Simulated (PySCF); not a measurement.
Ra⁺: excitation energy

Ra⁺ [Rn] 7s1 (2S) → Ra⁺ [Rn] 6d1 (2D), as a difference of total energies. All numbers are calculated (PySCF 2.14, the spin-free X2C one-electron Hamiltonian (Gaussian nucleus), in aug-cc-pwCVTZ-X2C (12s11p9d5f, 125 functions)). The calculations carry no spin-orbit coupling.

| method | excitation energy (cm⁻¹) |
| --- | --- |
| UHF | 12900 |
| TPSS | 9850.9 |
| B3LYP | 12087 |

For comparison: 13080 cm⁻¹ (measured; NIST levels, between the centres of gravity of the two terms).
